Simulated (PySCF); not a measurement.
Isomers of C6H9NS, from PySCF, PBE0-D3(BJ)/def2-SVP geometry optimisation, gas phase. One conformer each, no zero-point energy, no frequencies.

Task: Which isomer lies lowest at this level?
A. `[CH3:1][CH:2]([CH3:3])[c:4]1[cH:5][cH:6][s:7][n:8]1` with C1–C2–C4–C5 -63°: A = 3927, B = 1072, C = 1030 MHz, dipole 2.25 D
B. `[CH3:1][C@@H:2]([SH:3])[C@@H:4]1[CH2:5][C@@H:6]1[C:7]#[N:8]` with C1–C2–S3–H -55°, C1–C2–C4–C5 157°: A = 2858, B = 1088, C = 922.7 MHz, dipole 2.72 D
C. `[H]/[N:1]=[CH:2]\[C@H:3]1[CH2:4][CH2:5][C:6](=[S:7])[CH2:8]1` with N1–C2–C3–C4 116°, C2–C3–C4–C5 83°, C3–C4–C5–C6 28°, C4–C5–C6–S7 171°, C5–C6–C8–C3 -14°: A = 3620, B = 986.2, C = 889.0 MHz, dipole 3.10 D
D. `[N:1]#[C:2][C:3]1([SH:4])[CH2:5][CH2:6][CH2:7][CH2:8]1` with C2–C3–S4–H -57°, C2–C3–C5–C6 105°, C3–C5–C6–C7 37°, C5–C6–C7–C8 -44°, C6–C7–C8–C3 34°: A = 2193, B = 1540, C = 1192 MHz, dipole 3.63 D

Result: A. That is `CC(C)C1=NSC=C1`, 6.0 kcal/mol below the next.

| SMILES | mapped SMILES | E (Eh) | relative (kcal/mol) | relative (kJ/mol) | dipole (D) |
| --- | --- | --- | --- | --- | --- |
| CC(C)c1ccsn1 | [CH3:1][CH:2]([CH3:3])[c:4]1[cH:5][cH:6][s:7][n:8]1 | -686.19148 | 0.0 | 0.0 | 2.25 |
| N#CC1(S)CCCC1 | [N:1]#[C:2][C:3]1([SH:4])[CH2:5][CH2:6][CH2:7][CH2:8]1 | -686.18190 | 6.0 | 25.2 | 3.63 |
| [H]/N=C\[C@H]1CCC(=S)C1 | [H]/[N:1]=[CH:2]\[C@H:3]1[CH2:4][CH2:5][C:6](=[S:7])[CH2:8]1 | -686.16522 | 16.5 | 68.9 | 3.10 |
| C[C@@H](S)[C@@H]1C[C@@H]1C#N | [CH3:1][C@@H:2]([SH:3])[C@@H:4]1[CH2:5][C@@H:6]1[C:7]#[N:8] | -686.15521 | 22.8 | 95.2 | 2.72 |

As drawn, the lowest has an aromatic ring, which the highest lacks; the highest has a three-membered ring, a C≡N group and an S–H bond, which the lowest lacks.

Run times: 4 timed runs behind this (PBE0-D3(BJ)/def2-SVP geometry optimisation; inputs of 17 atoms) took 43 to 74 s of wall time each, on one thread of AMD EPYC 7R13 or AMD EPYC 9R45 (where recorded). Some hosts were shared, so the times are rough.
